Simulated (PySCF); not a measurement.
**Löwdin shares of the frontier orbitals**

Species: 2-hexynoic acid, C₆H₈O₂.
Cartesian coordinates in Å at the GFN2-xTB level; atoms count from 1:
```xyz
16
C6H8O2 angstrom
C     -2.0039    0.8547   -0.2676
C     -1.8083   -0.2002    0.8130
C     -0.7628   -1.2459    0.4017
C      0.5416   -0.6490    0.2518
C      1.6194   -0.1233    0.1478
C      2.8802    0.5455    0.0106
O      3.0159    1.6998   -0.3042
O      3.9115   -0.2702    0.2821
H     -1.0651    1.3651   -0.4704
H     -2.3540    0.3971   -1.1907
H     -2.7378    1.5918    0.0488
H     -1.4864    0.2806    1.7389
H     -2.7536   -0.7110    1.0083
H     -0.7029   -2.0383    1.1535
H     -1.0480   -1.7006   -0.5518
H      4.7466    0.2129    0.1844
```

Computed with TDDFT PBE0/def2-SVPD, vertical, gas phase, core orbitals frozen in the response (PySCF 2.14.0, density-fitted response routines).

Kohn–Sham orbitals with the atoms that hold most of them (Löwdin shares over 4%, at most four atoms; ? is withheld):

```tsv
orbital	ε (eV)	atoms
HOMO-3	-9.60	O8 48%, O7 34%, C6 11%
HOMO-2	-8.87	O7 44%, C5 16%, C4 11%, O8 10%
HOMO-1	-8.30	?
HOMO	-7.94	O7 29%, C5 26%, C4 25%, C3 5%
LUMO	-1.22	?
LUMO+1	0.34	O8 15%, C5 12%, C4 12%, C3 10%
LUMO+2	0.76	O8 27%, H16 15%, C6 10%, O7 9%
```

Task: Which atoms hold the LUMO, and with what shares?

Result: C6 (bonded to C and 2 O) 25%; O7 (bonded to C) 21%; C4 (bonded to 2 C) 19%; C5 (bonded to 2 C) 14%. By element: carbon 59% or more, oxygen 21% or more.

Task: Which atoms hold the HOMO-1, and with what shares?

Result: C5 (bonded to 2 C) 36%; C4 (bonded to 2 C) 31%; O7 (bonded to C) 11%; C3 (bonded to 2 C and 2 H) 7%. By element: carbon 74% or more, oxygen 11% or more.

Task: How does S1 compare with the orbital gap of 6.72 eV?

Result: S1 is at 4.80 eV (f = 0.0002), 1.92 eV below the gap, made of HOMO→LUMO (97%). 

Task: One configuration dominates each of S1, S2 and S3. Which, and how do the shares of the two leading atoms of either orbital change from the occupied to the empty one?

Result: 
- S1 (4.80 eV, f 0.0002), HOMO→LUMO (97%): O7 29% → 21%, C5 26% → 14%, C6 at most 6% → 25%
- S2 (5.67 eV, f 0.0003), HOMO-2→LUMO (95%): O7 44% → 21%, C5 16% → 14%, C6 at most 11% → 25%
- S3 (5.93 eV, f 0.137), HOMO-1→LUMO (77%): C5 36% → 14%, C4 31% → 19%, C6 at most 8% → 25%, O7 11% → 21%

One conformer stands for the species.

Timing: the TDDFT PBE0/def2-SVPD run behind this (16 atoms in its input) took 45 s of wall time on one thread of Arm Neoverse V1, with a peak memory of 0.89 GiB. The host was shared, so the time is rough.
